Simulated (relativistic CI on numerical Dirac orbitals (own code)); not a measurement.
Calculated levels, Bh85+

Computed by Dirac-Coulomb-Breit CI, separate exchange-only KLI orbitals for each configuration, model QED, unscaled Slater integrals (own radial code, finite nucleus).

CI space (outside the closed core [Ne]): 3s²3p⁶3d⁴, 3s²3p⁵3d⁵, 3s²3p⁴3d⁶, 3s3p⁶3d⁵, 3p⁶3d⁶, 3s3p⁵3d⁶, 3s²3p⁶3d³4s, 3s²3p⁶3d³4p, 3s²3p⁴3d⁵4s, 3s²3p⁶3d³4d, 3s²3p⁵3d⁴4s, 3s²3p⁶3d³4f, 3s²3p⁴3d⁵4p, 3s²3p⁶3d²4s², 3s²3p⁵3d⁴4p, 3s²3p⁶3d²4s4p, 3s²3p⁵3d⁴4f, 3s²3p⁶3d³5s, 3s²3p⁵3d³4s², 3s²3p⁶3d³5p, 3s²3p⁶3d²4p4d, 3p⁶3d⁵4s. Levels of other configurations are missing.

The lowest level is 3s²3p⁶3d⁴ ³P0, with 62 % of that term; Hund's rules for 3s²3p⁶3d⁴ give ⁵D with J = 0, of which the calculation keeps J, while another term leads.

```
No.  Configuration  Term  J   E (eV)   %  Next component (%)  Landé g           jj configuration (%)
  1      3s²3p⁶3d⁴    ³P  0     0.00  62               21 ⁵D                           3d3/2^4 (100)
  2      3s²3p⁶3d⁴    ⁵D  1   394.22  51               49 ³P    1.475            3d3/2^3 3d5/2 (100)
  3      3s²3p⁶3d⁴    ¹G  4   409.64  28               27 ³F    1.027            3d3/2^3 3d5/2 (100)
  4      3s²3p⁶3d⁴    ¹D  2   419.77  23               21 ³D    1.143             3d3/2^3 3d5/2 (99)
  5      3s²3p⁶3d⁴    ³F  3   424.20  33               20 ³G    1.063            3d3/2^3 3d5/2 (100)
  6      3s²3p⁶3d⁴    ⁵D  2   800.37  63               15 ³P    1.344          3d3/2^2 3d5/2^2 (100)
  7      3s²3p⁶3d⁴    ⁵D  0   802.69  68               26 ¹S                   3d3/2^2 3d5/2^2 (100)
  8      3s²3p⁶3d⁴    ³H  4   804.28  41               29 ⁵D    1.106          3d3/2^2 3d5/2^2 (100)
  9      3s²3p⁶3d⁴    ⁵D  3   809.37  46               23 ³G    1.183           3d3/2^2 3d5/2^2 (99)
 10      3s²3p⁶3d⁴    ³H  5   810.61  65               35 ³G    1.064          3d3/2^2 3d5/2^2 (100)
 11      3s²3p⁶3d⁴    ¹I  6   812.91  58               42 ³H    1.042          3d3/2^2 3d5/2^2 (100)
 12      3s²3p⁶3d⁴    ³D  1   825.34  48               36 ³P    0.988          3d3/2^2 3d5/2^2 (100)
 13      3s²3p⁶3d⁴    ³F  3   825.55  44               27 ³G    1.006          3d3/2^2 3d5/2^2 (100)
 14      3s²3p⁶3d⁴    ³G  4   826.30  48               44 ¹G    1.012          3d3/2^2 3d5/2^2 (100)
 15      3s²3p⁶3d⁴    ³F  2   831.47  34               29 ³P    1.042          3d3/2^2 3d5/2^2 (100)
 16      3s²3p⁶3d⁴    ³F  2   853.21  58               25 ³P    0.920          3d3/2^2 3d5/2^2 (100)
 17      3s²3p⁶3d⁴    ³F  4   860.94  64               31 ¹G    1.147          3d3/2^2 3d5/2^2 (100)
 18      3s²3p⁶3d⁴    ¹D  2   886.02  57               21 ³P    1.058           3d3/2^2 3d5/2^2 (99)
 19      3s²3p⁵3d⁵   ³F°  4   902.06  32              24 ⁵D°    1.246             3p3/2^3 3d5/2 (99)
 20      3s²3p⁵3d⁵   ³P°  2   911.59  24              19 ³D°    1.204             3p3/2^3 3d5/2 (99)
 21      3s²3p⁶3d⁴    ¹S  0   917.72  64               35 ³P                    3d3/2^2 3d5/2^2 (99)
 22      3s²3p⁵3d⁵   ³D°  3   928.00  30              16 ³F°    1.233             3p3/2^3 3d5/2 (99)
 23      3s²3p⁵3d⁵   ³D°  1   975.80  32              21 ³P°    1.029            3p3/2^3 3d5/2 (100)
 24      3s²3p⁶3d⁴    ⁵D  4  1212.65  45               24 ³H    1.166            3d3/2 3d5/2^3 (100)
 25      3s²3p⁶3d⁴    ⁵D  3  1215.37  41               37 ³F    1.229            3d3/2 3d5/2^3 (100)
 26      3s²3p⁶3d⁴    ³H  6  1221.62  58               42 ¹I    1.069            3d3/2 3d5/2^3 (100)
 27      3s²3p⁶3d⁴    ³G  5  1223.08  65               35 ³H    1.114            3d3/2 3d5/2^3 (100)
 28      3s²3p⁶3d⁴    ³D  1  1224.68  38               31 ³P    1.089            3d3/2 3d5/2^3 (100)
 29      3s²3p⁶3d⁴    ³F  2  1238.84  45               33 ³P    1.023            3d3/2 3d5/2^3 (100)
 30      3s²3p⁶3d⁴    ³D  3  1240.88  36               28 ¹F    1.064            3d3/2 3d5/2^3 (100)
 31      3s²3p⁶3d⁴    ¹S  0  1253.45  58               36 ³P                      3d3/2 3d5/2^3 (99)
 32      3s²3p⁶3d⁴    ¹G  4  1265.43  57               25 ³F    1.035            3d3/2 3d5/2^3 (100)
 33      3s²3p⁶3d⁴    ³F  3  1267.57  62               33 ¹F    1.039            3d3/2 3d5/2^3 (100)
 34      3s²3p⁶3d⁴    ³P  1  1269.64  83               13 ³D    1.340            3d3/2 3d5/2^3 (100)
 35      3s²3p⁶3d⁴    ¹D  2  1272.30  46               26 ³P    1.098             3d3/2 3d5/2^3 (99)
 36      3s²3p⁵3d⁵   ⁷P°  4  1287.10  29              26 ⁵D°    1.316   3p3/2^3 3d3/2^3 3d5/2^2 (99)
 37      3s²3p⁵3d⁵   ³F°  3  1299.15  21              19 ⁵P°    1.285   3p3/2^3 3d3/2^3 3d5/2^2 (99)
 38      3s²3p⁵3d⁵   ³H°  6  1299.75  41              27 ⁵G°    1.145  3p3/2^3 3d3/2^3 3d5/2^2 (100)
 39      3s²3p⁵3d⁵   ⁵F°  5  1300.42  29              26 ³G°    1.223  3p3/2^3 3d3/2^3 3d5/2^2 (100)
 40      3s²3p⁵3d⁵   ³I°  7  1304.40  49              27 ⁵H°    1.122  3p3/2^3 3d3/2^3 3d5/2^2 (100)
 41      3s²3p⁵3d⁵   ³F°  2  1304.51  23              18 ⁵P°    1.144  3p3/2^3 3d3/2^3 3d5/2^2 (100)
 42      3s²3p⁵3d⁵   ³P°  1  1309.34  28              25 ⁵P°    1.346  3p3/2^3 3d3/2^3 3d5/2^2 (100)
 43      3s²3p⁵3d⁵   ³F°  4  1310.51  34              19 ¹G°    1.111  3p3/2^3 3d3/2^3 3d5/2^2 (100)
 44      3s²3p⁵3d⁵   ³F°  3  1313.08  21              20 ⁵D°    1.202  3p3/2^3 3d3/2^3 3d5/2^2 (100)
 45      3s²3p⁵3d⁵   ³H°  6  1323.40  45              22 ¹I°    1.117  3p3/2^3 3d3/2^3 3d5/2^2 (100)
```

Energies count from the lowest computed level; ° marks odd parity. Filled j subshells are mostly left out of the jj labels.

The mean weight of the leading LS term, summed over parents, in these 45 levels is 45 %, and that of the leading jj configuration (from the same eigenvectors) 100 %, so jj coupling describes them better and the LS labels are nominal.

At this charge energies of transitions that change n are usually good to better than 1 %, and those within a shell (Δn = 0) to a few per cent.

LS names give the leading component of a level, which can be under half, so a name can repeat, a term be missing and a line seem to break the LS rules.

The run behind this needed 20 s (wall time) on one thread (processor not recorded).
